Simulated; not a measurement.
C11H11Cl2NRu⁺, that is Ru(C6H6)Cl2(py) with one electron fewer. Charge 1, multiplicity 2. Geometry PBE-D4/def2-SVP; atoms count from 1.

| atom | x (Å) | y (Å) | z (Å) |
| --- | --- | --- | --- |
| Ru1 | 0.363 | -1.030 | -0.546 |
| C2 | -0.692 | 0.527 | -1.811 |
| C3 | 0.686 | 0.481 | -2.180 |
| C4 | 1.268 | -0.770 | -2.572 |
| C5 | 0.494 | -1.966 | -2.620 |
| C6 | -0.862 | -1.906 | -2.189 |
| C7 | -1.473 | -0.659 | -1.819 |
| H8 | -1.133 | 1.473 | -1.462 |
| H9 | 1.308 | 1.386 | -2.118 |
| H10 | 2.348 | -0.817 | -2.779 |
| H11 | 0.953 | -2.923 | -2.903 |
| H12 | -1.442 | -2.836 | -2.099 |
| H13 | -2.516 | -0.639 | -1.470 |
| Cl14 | 2.542 | -1.289 | 0.163 |
| Cl15 | -0.547 | -2.707 | 0.756 |
| N16 | 0.115 | 0.219 | 1.126 |
| C17 | -1.028 | 0.172 | 1.854 |
| C18 | -1.265 | 1.057 | 2.909 |
| C19 | -0.298 | 2.019 | 3.229 |
| C20 | 0.881 | 2.059 | 2.472 |
| C21 | 1.057 | 1.145 | 1.430 |
| H22 | -1.749 | -0.612 | 1.588 |
| H23 | -2.206 | 0.976 | 3.472 |
| H24 | -0.458 | 2.724 | 4.058 |
| H25 | 1.676 | 2.789 | 2.682 |
| H26 | 1.977 | 1.126 | 0.831 |

In the def2 sets Ru takes a core potential; there is no spin–orbit coupling. Single mean-field runs in def2-TZVP are fitted with def2-universal-jkfit.

(1) Estimate the Mulliken populations from the PBE0/def2-TZVP orbitals of the program.

(2) Where does the spin sit?

(3) And the Mayer bond orders between heavy atoms (over 0.3)?

## Answers

(1) 
| atom | charge (e) | spin (α − β) | d electrons |
| --- | --- | --- | --- |
| Ru1 | 0.24 | 0.67 | 6.54 |
| C2 | -0.05 | -0.03 | – |
| C3 | -0.09 | 0.02 | – |
| C4 | -0.09 | -0.03 | – |
| C5 | -0.02 | 0.05 | – |
| C6 | -0.09 | -0.03 | – |
| C7 | -0.08 | 0.03 | – |
| H8 | 0.18 | 0.00 | – |
| H9 | 0.18 | 0.00 | – |
| H10 | 0.19 | 0.00 | – |
| H11 | 0.20 | 0.00 | – |
| H12 | 0.19 | 0.00 | – |
| H13 | 0.18 | 0.00 | – |
| Cl14 | -0.23 | 0.16 | – |
| Cl15 | -0.23 | 0.16 | – |
| N16 | -0.01 | 0.00 | – |
| C17 | -0.03 | 0.00 | – |
| C18 | -0.10 | 0.00 | – |
| C19 | -0.09 | 0.00 | – |
| C20 | -0.10 | 0.00 | – |
| C21 | -0.03 | 0.00 | – |
| H22 | 0.18 | 0.00 | – |
| H23 | 0.17 | 0.00 | – |
| H24 | 0.18 | 0.00 | – |
| H25 | 0.17 | 0.00 | – |
| H26 | 0.18 | 0.00 | – |
Mulliken values depend strongly on the basis.

(2) Summed by element: Ru 0.67, C 0.01, H 0.00, Cl 0.31, N 0.00, of 1 unpaired in all. Largest on single atoms: Ru1 0.67, Cl15 0.16, Cl14 0.16.

(3) Ru1–C2 0.42 (2.27 Å); Ru1–C3 0.39 (2.25 Å); Ru1–C4 0.43 (2.23 Å); Ru1–C5 0.32 (2.28 Å); Ru1–C6 0.45 (2.23 Å); Ru1–C7 0.37 (2.27 Å); Ru1–Cl14 1.08 (2.31 Å); Ru1–Cl15 1.08 (2.31 Å); Ru1–N16 0.59 (2.10 Å); C2–C3 1.20 (1.43 Å); C2–C7 1.24 (1.42 Å); C3–C4 1.19 (1.43 Å); C4–C5 1.23 (1.43 Å); C5–C6 1.25 (1.42 Å); C6–C7 1.17 (1.44 Å); N16–C17 1.31 (1.36 Å); N16–C21 1.31 (1.36 Å); C17–C18 1.47 (1.40 Å); C18–C19 1.44 (1.40 Å); C19–C20 1.44 (1.40 Å); C20–C21 1.46 (1.40 Å).
